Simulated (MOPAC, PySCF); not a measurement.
C4H9N, SMILES `N(C)C1CC1` (C–N–C–C torsion 157°), neutral singlet in the gas phase. 

Z-matrix (Å, degrees):
```
C
H 1 1.0919
N 1 1.4336 2 116.99
H 3 1.0129 1 110.16 2 -68.19
C 3 1.4560 4 110.43 1 -126.30
H 5 1.0908 3 109.58 4 -53.78
H 5 1.0915 6 107.99 3 118.91
H 5 1.1013 6 108.37 7 116.30
C 1 1.4984 2 116.48 3 -146.91
H 9 1.0812 1 116.61 2 146.49
H 9 1.0814 10 115.17 1 145.22
C 1 1.5021 2 115.80 3 145.05
H 12 1.0812 1 116.47 2 -145.44
H 12 1.0814 13 115.26 1 -145.48
```
Charge 0, multiplicity 1.

All levels are single points at this geometry (B3LYP-D3(BJ)/def2-TZVP); Pople sets use spherical d functions. Orbital energies aren't observables, and empty levels follow the basis.

B3LYP-D3(BJ)/def2-TZVP in PySCF gives HOMO (eV) = -6.24.

Question: Estimate the HOMO (eV) from each of these levels: M06-2X/def2-TZVP in PySCF; B3LYP/6-311+G** in PySCF; BP86/6-31G* in PySCF; HF/3-21G in PySCF; PM7 in MOPAC.

Answer: 
```tsv
level	HOMO (eV)
M06-2X/def2-TZVP in PySCF	-7.87
B3LYP/6-311+G** in PySCF	-6.27
BP86/6-31G* in PySCF	-4.76
HF/3-21G in PySCF	-9.59
PM7 in MOPAC	-9.08
```
